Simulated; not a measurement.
## Which isomer of CH7BO2Si gives these data?

These gas-phase data were calculated for one isomer of CH7BO2Si at PBE0-D3(BJ)/def2-SVP (harmonic, unscaled wavenumbers; equilibrium rotational constants with average atomic masses):

```
rotational constants            : 7.473, 2.325, 1.832 GHz
all wavenumbers above 1500 cm⁻¹ : 3885, 3180, 3134, 3054, 2268, 2239, 2238
```

Candidates:

(1) `C[SiH2]OBO`, a singlet
(2) `CB(O)O[SiH3]`, a singlet

**Question.** Which structure fits?

**Answer.** Candidate (2). No mode falls between 2350 and 2900 cm⁻¹, where the B–H stretch of (1) would stand.

The same quantities for all candidates:

```tsv
	rotational constants (GHz)	wavenumbers above 1500 cm⁻¹	E above the lowest, PBE0-D3(BJ)/def2-SVP (kcal/mol)
(1)	9.925, 1.93, 1.868	3872, 3174, 3169, 3062, 2649, 2253, 2181	3.3
(2)	7.473, 2.325, 1.832	3885, 3180, 3134, 3054, 2268, 2239, 2238	0.0
```

Harmonic stretches to hydrogen usually lie a few per cent above observed fundamentals. Each candidate is one conformer. Programs: an electronic-structure code.

Time and hardware: 4 timed runs behind this (inputs of 12 atoms) took 38 s to 2.2 min of wall time each, on 2 threads of Arm Neoverse V1. The hosts were shared, so the times are rough. The program was a development build.
